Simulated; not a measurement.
Stretching the O6–H7 bond in AlH5O2 (SMILES O.[OH][AlH2]) (multiplicity 1 held, fragments rigid). Energies count from the point at 0.975 Å.
Geometry at that point (charge 0, multiplicity 1):
```xyz
8

Al     0.63693    -0.33807    -0.21650
H      1.18158    -1.61422     0.54739
H      1.63709     0.67314    -0.92460
O     -0.97879    -0.43239    -0.86835
H     -1.40640    -1.25386    -1.10929
O     -0.12701     0.91550     1.16271
H     -1.04336     0.90074     0.82910
H      0.19749     1.82425     1.11703
```

Restricted levels (R-, RO-) in cc, def2 and unpolarised 6-31G sets keep to the state of the molecule at rest. Active spaces are followed from a long bond inwards. Curves can end on different states.

Cores are frozen in the correlated methods.

Run with an electronic-structure code (Gaussian orbitals). Values without a source in brackets are computed.

R-PBE/cc-pV(T+d)Z gives 5.901 eV for the energy at R = 3.121 Å.

Question: Predict the shift from PBE, with its sign, for: R-r2SCAN/cc-pV(T+d)Z, R-B3LYP/cc-pV(T+d)Z, R-wB97X-V/cc-pV(T+d)Z, SC-NEVPT2 on CASSCF(4,3)/cc-pV(T+d)Z, FIC-MRCISD+Q on CASSCF(4,3)/cc-pV(T+d)Z.

Answer: R-r2SCAN/cc-pV(T+d)Z 0.506; R-B3LYP/cc-pV(T+d)Z 0.728; R-wB97X-V/cc-pV(T+d)Z 1.789; SC-NEVPT2 on CASSCF(4,3)/cc-pV(T+d)Z -0.099; FIC-MRCISD+Q on CASSCF(4,3)/cc-pV(T+d)Z -0.202 eV. 3 of 5 lie above PBE; the widest gap is to R-wB97X-V/cc-pV(T+d)Z.

Doubts at one or more of the structures used: a restricted determinant that unrestricted orbitals would lower (R-PBE/cc-pV(T+d)Z, R-r2SCAN/cc-pV(T+d)Z, R-B3LYP/cc-pV(T+d)Z, R-wB97X-V/cc-pV(T+d)Z); active orbitals that take no part (SC-NEVPT2 on CASSCF(4,3)/cc-pV(T+d)Z, FIC-MRCISD+Q on CASSCF(4,3)/cc-pV(T+d)Z).

The program is a quantum-chemistry and plane-wave code.
